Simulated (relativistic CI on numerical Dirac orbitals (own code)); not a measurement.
# Electric-dipole lines of Rg⁸⁵⁺

Computed by Dirac-Coulomb-Breit CI, KLI orbitals optimised for each configuration, model QED, unscaled Slater integrals (own radial code, finite nucleus).

CI space (outside the closed core [Ne]): 3s2 3p6 3d8, 3s2 3p5 3d9, 3s2 3p4 3d10, 3s 3p6 3d9, 3p6 3d10, 3s2 3p6 3d7 4s, 3s 3p5 3d10, 3s2 3p6 3d7 4p, 3s2 3p6 3d7 4d, 3s2 3p4 3d9 4s, 3s2 3p5 3d8 4s, 3s2 3p6 3d7 4f, 3s2 3p6 3d6 4s2, 3s2 3p4 3d9 4p, 3s2 3p5 3d8 4p, 3s2 3p6 3d6 4s 4p. Levels of other configurations are missing.

```csv
λ vac (Å),Lower,Upper,A (s⁻¹),log gf,S velocity/length
2.3952,3s2 3p6 3d8 3F_4 [1],3s2 3p5 3d8 4s 3D°_3 [109],1.68e+14,0.01,0.96
2.3995,3s2 3p6 3d8 3F_4 [1],3s2 3p5 3d8 4s 3F°_4 [103],9.43e+13,-0.13,0.97
2.4069,3s2 3p6 3d8 1G_4 [6],3s2 3p5 3d8 4s 1G°_4 [188],2.40e+14,0.27,0.96
2.4092,3s2 3p6 3d8 3F_3 [4],3s2 3p5 3d8 4s 3D°_2 [175],2.13e+14,-0.03,0.96
2.4151,3s2 3p6 3d8 3F_4 [1],3s2 3p5 3d8 4s 3F°_4 [97],2.00e+14,0.20,0.96
2.4185,3s2 3p6 3d8 1G_4 [6],3s2 3p5 3d8 4s 1H°_5 [178],2.12e+14,0.31,0.96
2.4202,3s2 3p6 3d8 3F_4 [1],3s2 3p5 3d8 4s 5F°_5 [94],6.97e+13,-0.17,0.96
2.4208,3s2 3p6 3d8 3F_3 [4],3s2 3p5 3d8 4s 3G°_4 [168],1.56e+14,0.09,0.96
2.4255,3s2 3p6 3d8 1D_2 [2],3s2 3p5 3d8 4s 3D°_3 [96],1.52e+14,-0.03,0.95
2.4282,3s2 3p6 3d8 3F_4 [1],3s2 3p5 3d8 4s 3G°_5 [91],1.74e+14,0.23,0.95
2.6293,3s2 3p6 3d8 3F_4 [1],3s2 3p6 3d7 4p 3G°_5 [67],8.47e+13,-0.02,0.99
2.6369,3s2 3p6 3d8 3F_4 [1],3s2 3p6 3d7 4p 3F°_4 [61],6.83e+13,-0.19,0.99
3.7501,3s2 3p6 3d8 3F_2 [8],3s2 3p5 3d9 3D°_1 [33],1.85e+14,0.07,0.92
3.7632,3s2 3p6 3d8 3F_3 [4],3s2 3p5 3d9 3F°_3 [21],5.92e+13,-0.06,0.92
3.7698,3s2 3p5 3d9 3F°_3 [15],3s2 3p4 3d10 1D_2 [77],2.27e+14,0.38,0.97
3.7889,3s2 3p6 3d8 1G_4 [6],3s2 3p5 3d9 3F°_3 [21],1.48e+14,0.35,0.91
3.9931,3s2 3p5 3d9 3F°_4 [10],3s 3p6 3d9 3D_3 [29],1.64e+14,0.44,0.98
9.9820,3s2 3p6 3d7 4p 3F°_4 [31],3s2 3p6 3d7 4d 3D_3 [157],3.98e+13,0.62,0.96
10.017,3s2 3p6 3d7 4p 3F°_4 [31],3s2 3p6 3d7 4d 3F_4 [156],2.39e+13,0.51,1.00
10.057,3s2 3p6 3d7 4p 3F°_3 [37],3s2 3p6 3d7 4d 3G_4 [162],2.90e+13,0.60,1.02
10.062,3s2 3p6 3d7 4p 3G°_5 [32],3s2 3p6 3d7 4d 3G_5 [155],2.03e+13,0.53,1.00
10.089,3s2 3p6 3d7 4p 3G°_5 [32],3s2 3p6 3d7 4d 3H_6 [154],2.80e+13,0.74,1.03
10.477,3s2 3p6 3d7 4s 3F_4 [23],3s2 3p6 3d7 4p 3D°_3 [121],3.42e+13,0.60,0.95
10.530,3s2 3p6 3d7 4s 3F_4 [23],3s2 3p6 3d7 4p 3F°_4 [120],2.13e+13,0.50,1.00
10.579,3s2 3p6 3d7 4s 5F_5 [22],3s2 3p6 3d7 4p 3G°_5 [119],1.99e+13,0.56,1.00
10.595,3s2 3p6 3d7 4s 3P_2 [24],3s2 3p6 3d7 4p 3D°_3 [124],2.33e+13,0.44,1.03
10.618,3s2 3p6 3d7 4s 3D_3 [26],3s2 3p6 3d7 4p 3F°_4 [128],2.67e+13,0.61,1.04
10.637,3s2 3p6 3d7 4s 5F_5 [22],3s2 3p6 3d7 4p 5G°_6 [118],2.50e+13,0.74,1.05
10.924,3s2 3p6 3d8 3F_4 [1],3s2 3p5 3d9 3D°_3 [12],1.25e+13,0.19,0.79
11.192,3s2 3p6 3d8 1G_4 [6],3s2 3p5 3d9 3F°_3 [15],7.72e+12,0.01,0.78
```

Terms are leading LS components. Brackets give the number of a level in order of energy, since labels repeat. The list gives strong lines, with weight on those to low levels, among the lowest 200 of 1511 levels, so that lines to higher ones, which can be the strongest, are missing. Levels whose partners in the same complex of configurations lie outside the list can be far off, and so can their lines. Rates are taken at the computed energies, electric ones in the length gauge. A velocity-to-length ratio far from 1 marks an uncertain rate.

At this charge energies of transitions that change n are usually good to better than 1 %, and those within a shell (Δn = 0) to a few per cent.

LS names give the leading component of a level, which can be under half, so a name can repeat, a term be missing and a line seem to break the LS rules.

The calculation behind this took 1.7 s (wall time) on one thread (processor not recorded).
